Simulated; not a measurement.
Spin polarisation of the 5f8 shell in the berkelium ion Bk3+. Start: [Rn] 5f(up 4, down 4); electrons of 5f are moved from spin down to spin up, other shells keep equal spins. Calculated with a radial shooting solver on a logarithmic mesh with Libxc functionals: scalar-relativistic Kohn-Sham, PBE, spin-polarised, spherical densities, point nucleus.

moment (Bohr magnetons)  E - E(0) (eV)  e(5f up) (eV)  e(5f down) (eV)  6p down minus up (eV)  6s down minus up (eV)  5d down minus up (eV)
0                                0.000        -31.801          -31.801                  0.000                  0.000                  0.000
1                               -0.149        -32.089          -31.494                  0.397                  0.549                  0.606
2                               -0.595        -32.357          -31.167                  0.795                  1.100                  1.213
3                               -1.338        -32.606          -30.820                  1.194                  1.653                  1.820
4                               -2.381        -32.835          -30.452                  1.596                  2.209                  2.428
5                               -3.723        -33.045          -30.062                  2.002                  2.769                  3.037
6                               -5.365        -33.236          -29.649                  2.412                  3.334                  3.647

At moment 6 the spin-polarisation energy is -5.365 eV and the 5f exchange splitting 3.587 eV, that is 0.598 eV per Bohr magneton; E = -I m^2/4 would give I = 0.596 eV.

Run times: 7 timed runs behind this took 0.5 to 0.51 s of wall time each (median 0.5 s), on one thread (processor not recorded).
